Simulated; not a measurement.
Consider the ligand exchange at a Ti–C bond: `C[N](C)[Ti]1234([CH3])([CH3])[C@@H]5[C@H]1[C@H]2[C@@]3(C)[C@@H]54` + NH₃ → `C[N](C)[Ti]1234([CH3])([NH2])[C@@H]5[C@H]1[C@H]2[C@@]3(C)[C@@H]54` + CH₄.

Program: an electronic-structure code. Geometries: PBE0-D4/def2-TZVP. ΔE: electronic, gas phase. CCSD(T)/CBS adds triple-zeta CCSD(T) − MP2 to the extrapolated MP2 energy (def2 sets, frozen cores). This one scheme is used for every species. Functionals use def2-TZVPP. For Ti outer-core shells are correlated without core-valence functions, which leaves a few kJ/mol of doubt a bond. Scalar relativity is left out up to krypton. One conformer a species, not always the lowest.

```csv
level,ΔE (kJ/mol),difference from CCSD(T)/CBS
LDA (SPW92),-119.3,-7.0
PBE-D4,-113.9,-1.6
revPBE-D4,-114.0,-1.7
r2SCAN-D4,-114.5,-2.2
PBE0-D4,-110.2,2.1
r2SCANh-D4,-113.1,-0.8
BHLYP-D4,-112.8,-0.5
CAM-B3LYP-D4,-116.7,-4.4
B2PLYP,-118.4,-6.1
PBE-QIDH,-112.6,-0.3
r2SCANh,-113.5,-1.2
BHLYP,-113.6,-1.3
LC-ωPBE,-111.3,1.0
MP2/def2-SVP,-120.6,-8.3
CCSD(T)/def2-SVP,-119.9,-7.6
HF/def2-QZVPP,-109.1,3.2
CCSD(T)/CBS,-112.3,0
```

Largest T1 diagnostic among the species: 0.020.

In def2-TZVPP, CCSD(T) changes the Hartree–Fock value by −4.5 kJ/mol (the triples alone add −4.6 kJ/mol) and MP2 changes it by −4.0 kJ/mol. At CCSD(T), def2-SVP lies −7.6 kJ/mol from the extrapolated value and def2-TZVPP −2.3 kJ/mol.

CCSD(T)/CBS has its own doubt, a few kJ/mol and more with outer-core shells, so smaller differences from it don't rank the levels.

Wall times of runs on species here (4 to 31 atoms): revPBE-D4/def2-TZVPP single point (4 runs), 0.25 to 2.7 s each on 2 to 11 threads, plus one NVIDIA H100 GPU for 2 of the runs; CCSD(T)/def2-TZVPP single point (4 runs), 0.55 s to 3.4 min each on 2 to 11 threads, plus one NVIDIA H100 GPU for 2 of the runs. The processor was AMD EPYC 7R13 (where recorded). Some hosts were shared with other jobs. The program was a development build.
